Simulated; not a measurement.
Isomers of CH₆BClSi, relaxed with PBE0-D4/def2-TZVP; electronic energies, one conformer each and not always the lowest. Functionals use def2-TZVPP; CBS adds triple-zeta CCSD(T) − MP2 to the MP2 limit of def2-TZVPP and def2-QZVPP.

(1) Order them by energy at frozen-core CCSD(T)/CBS, lowest first. (An estimate is asked.)
A. `BC([SiH3])Cl`
B. `BC[SiH2]Cl`
C. `B[SiH2]CCl`
D. `B[SiH](C)Cl`
E. `CB([SiH3])Cl`
F. `CB[SiH2]Cl`

(2) How do PBE0-D4, B3LYP-D4, MP2/CBS(def2), HF/CBS(def2) place them (kcal/mol, against `BC[SiH2]Cl`)? (An estimate is asked.)

Answers

(1) B (0.0 kcal/mol), E (6.3 kcal/mol), F (8.6 kcal/mol), D (9.9 kcal/mol), A (41.9 kcal/mol), C (51.6 kcal/mol).

(2) Computed: 
| isomer | PBE0-D4 | B3LYP-D4 | MP2/CBS(def2) | HF/CBS(def2) |
| --- | --- | --- | --- | --- |
| `BC([SiH3])Cl` | 41.4 | 40.7 | 43.4 | 44.4 |
| `B[SiH](C)Cl` | 9.2 | 9.4 | 11.2 | 10.3 |
| `CB([SiH3])Cl` | 4.0 | 5.1 | 8.4 | 9.7 |
| `B[SiH2]CCl` | 48.9 | 51.5 | 53.8 | 61.5 |
| `CB[SiH2]Cl` | 7.0 | 7.6 | 10.5 | 8.7 |

B3LYP here is the variant with VWN-RPA as its local correlation; programs differ in this.

Wall-clock times of runs on species here (10 atoms): PBE0-D4/def2-TZVPP single point (6 runs), 4.1 to 7.5 s each; PBE0-D4/def2-TZVP vibrational analysis (6 runs), 2.7 to 7.9 min each. They ran on 2 threads of various Arm Neoverse and Intel Xeon processors (where recorded). Some hosts were shared, and the program was a development build.
